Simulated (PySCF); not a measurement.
C₃H₄FO₃S (charge -1).
Geometry (GFN2-xTB, Å), atoms numbered from 1 in this order:
```xyz
12
C3H4FO3S angstrom
O     -1.3702    0.1577    1.9387
S     -1.5789    0.3708    0.5130
O     -2.8649   -0.1150    0.0210
O     -1.2218    1.6985    0.0362
C     -0.3509   -0.7775   -0.3169
C      0.9582   -0.3496    0.1480
C      1.7790    0.4112   -0.5579
F      2.9681    0.8520   -0.0545
H     -0.6432   -1.7625    0.0256
H     -0.5133   -0.6465   -1.3799
H      1.2130   -0.5956    1.1690
H      1.6259    0.7557   -1.5683
```

Computed geometry: GFN2-xTB, gas phase.

Take the most abundant isotopes and a rigid rotor. The values belong to one conformer with, in the numbering `[O:1]=[S:2](=[O:3])([O-:4])[CH2:5]/[CH:6]=[CH:7]/[F:8]`, S2–C5–C6–C7 -100°.

Give the principal moments of inertia and the rotational constants in GHz.

Ia = 122.41, Ib = 539.64, Ic = 546.44 u·Å²; 505379 MHz·u·Å²/I gives 4129, 936.5 and 924.9 MHz, that is A = 4.1286, B = 0.9365, C = 0.9249 GHz.

What kind of rotor is it?

A near-prolate asymmetric top: κ = (2 × 936.5 − 4129 − 924.9)/(4129 − 924.9) = -0.99.

What does the inertial defect say?

Not planar: Δ = Ic − Ia − Ib = -115.61 u·Å². For a rigid frame Δ = −2 Σ m c², so Σ m c² = 57.80 u·Å² lies off the ab plane: 6.05 from hydrogen and 51.75 from heavier atoms. The atom farthest from that plane is 1.50 Å away.

Give the other two planar moments, Paa and Pbb, and the rms extents of the mass along the axes.

Paa = Σ m a² = (Ib + Ic − Ia)/2 = 481.83 and Pbb = Σ m b² = (Ia + Ic − Ib)/2 = 64.61 u·Å². With the mass M = 138.99 u, the rms extents √(P/M) along a, b and c are 1.86, 0.68, 0.64 Å.

List the rotational levels J(Ka,Kc) to J = 2 (K).

Above 0(0,0), as E/k:
J = 1: 1(0,1) 0.089, 1(1,1) 0.243, 1(1,0) 0.243
J = 2: 2(0,2) 0.268, 2(1,2) 0.421, 2(1,1) 0.422, 2(2,1) 0.882, 2(2,0) 0.882
The levels of one J sum to (2J + 1)J(J + 1)(A + B + C)/3.

Estimate the classical rotational partition function at 100 K, 200 K and 500 K.

Point group C1, symmetry number σ = 1; q = (√π/σ)·√((kT/h)³/(ABC)), k/h = 20836.6 MHz/K: 89100 at 100 K, 252000 at 200 K, 997000 at 500 K.

No GFN2-xTB frequencies stand behind this structure, so it isn't proved a minimum. No vibrational averaging or centrifugal distortion is included, and the geometry carries the error of its method.

Run time: the TDDFT PBE0/def2-SVPD run behind this (12 atoms in its input) took 34 s of wall time on one thread of Arm Neoverse V1, with a peak memory of 0.82 GiB. The host was shared with other jobs.
